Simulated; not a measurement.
All-electron atom: neutral roentgenium in [Rn] 5f14 6d10 7s1 (a chosen configuration; the ground configuration is not known).

All-electron calculation, scalar-relativistic Kohn-Sham, PBE, spin-polarised, spherical densities, finite nucleus; open shells are filled with parallel spins first (spin-orbit coupling, left out, can overturn this in heavy ions); Fermi nuclear charge, rms radius 6.05 fm (estimated from 0.836 A^(1/3) + 0.57 fm); hard spherical wall at 4 bohr. Program: a radial shooting solver on a logarithmic mesh with Libxc functionals.

Energy parts (eV):
total: -1245758.20
kinetic: 1635600.87
electron-nucleus: -3309288.15
Hartree: 446196.67
exchange-correlation: -18267.59

Orbitals (lengths in bohr, moments of r in powers of bohr; r(max) is where P^2 peaks):
| orbital | occ. | eigenvalue (eV) | r(max) | <r^2> | <r> |
|---|---|---|---|---|---|
| 1s up | 1 | -187474.0 | 0.005403 | 0.0001453 | 0.009982 |
| 1s down | 1 | -187474.0 | 0.005403 | 0.0001453 | 0.009982 |
| 2s up | 1 | -37980.80 | 0.03492 | 0.002114 | 0.04190 |
| 2s down | 1 | -37980.79 | 0.03492 | 0.002114 | 0.04190 |
| 2p up | 3 | -28726.03 | 0.03224 | 0.002181 | 0.04205 |
| 2p down | 3 | -28726.02 | 0.03224 | 0.002181 | 0.04205 |
| 3s up | 1 | -10141.60 | 0.1010 | 0.01374 | 0.1093 |
| 3s down | 1 | -10141.59 | 0.1010 | 0.01374 | 0.1093 |
| 3p up | 3 | -7669.119 | 0.1092 | 0.01639 | 0.1187 |
| 3p down | 3 | -7669.110 | 0.1092 | 0.01639 | 0.1187 |
| 3d up | 5 | -6136.899 | 0.09050 | 0.01399 | 0.1095 |
| 3d down | 5 | -6136.890 | 0.09050 | 0.01399 | 0.1095 |
| 4s up | 1 | -2869.900 | 0.2238 | 0.06144 | 0.2332 |
| 4s down | 1 | -2869.887 | 0.2238 | 0.06144 | 0.2332 |
| 4p up | 3 | -2069.591 | 0.2499 | 0.07744 | 0.2612 |
| 4p down | 3 | -2069.575 | 0.2499 | 0.07744 | 0.2612 |
| 4d up | 5 | -1486.445 | 0.2526 | 0.08355 | 0.2697 |
| 4d down | 5 | -1486.427 | 0.2526 | 0.08355 | 0.2697 |
| 4f up | 7 | -940.8486 | 0.2131 | 0.07576 | 0.2564 |
| 4f down | 7 | -940.8325 | 0.2131 | 0.07576 | 0.2564 |
| 5s up | 1 | -726.6066 | 0.4468 | 0.2381 | 0.4614 |
| 5s down | 1 | -726.5871 | 0.4468 | 0.2380 | 0.4614 |
| 5p up | 3 | -461.3146 | 0.5109 | 0.3189 | 0.5332 |
| 5p down | 3 | -461.2911 | 0.5109 | 0.3188 | 0.5331 |
| 5d up | 5 | -250.2444 | 0.5625 | 0.4113 | 0.6027 |
| 5d down | 5 | -250.2100 | 0.5624 | 0.4113 | 0.6027 |
| 5f up | 7 | -57.0722 | 0.6258 | 0.6235 | 0.7310 |
| 5f down | 7 | -57.0299 | 0.6257 | 0.6231 | 0.7308 |
| 6s up | 1 | -119.8769 | 0.8911 | 1.011 | 0.9522 |
| 6s down | 1 | -119.8362 | 0.8912 | 1.010 | 0.9520 |
| 6p up | 3 | -50.5449 | 1.087 | 1.635 | 1.207 |
| 6p down | 3 | -50.4410 | 1.086 | 1.627 | 1.204 |
| 6d up | 5 | -1.4327 | 1.462 | 3.436 | 1.746 |
| 6d down | 5 | -0.9654 | 1.452 | 3.393 | 1.735 |
| 6f up | 0 | 26.9616 | 2.553 | 6.462 | 2.464 |
| 6f down | 0 | 27.7351 | 2.558 | 6.466 | 2.464 |
| 7s up | 1 | -2.8231 | 2.107 | 5.212 | 2.192 |
| 7s down | 0 | -2.0488 | 2.100 | 5.204 | 2.189 |
| 7p up | 0 | 11.6898 | 2.569 | 6.533 | 2.462 |
| 7p down | 0 | 12.4573 | 2.572 | 6.549 | 2.465 |
| 7d up | 0 | 32.1848 | 2.944 | 6.772 | 2.446 |
| 7d down | 0 | 32.6885 | 2.946 | 6.818 | 2.457 |

The highest occupied level is 6d down at -0.965 eV. The configuration is held as typed, so some empty levels lie below it. The electron density at the nucleus is 3.697e+07 e/bohr^3 (large components only). Summed over all electrons, <r^2> = 69.16 bohr^2, which gives a Langevin (diamagnetic) susceptibility term of -54.8 x 10^-6 cm^3/mol.

Cost: the run behind this took 0.33 s (wall time) on one thread (processor not recorded).
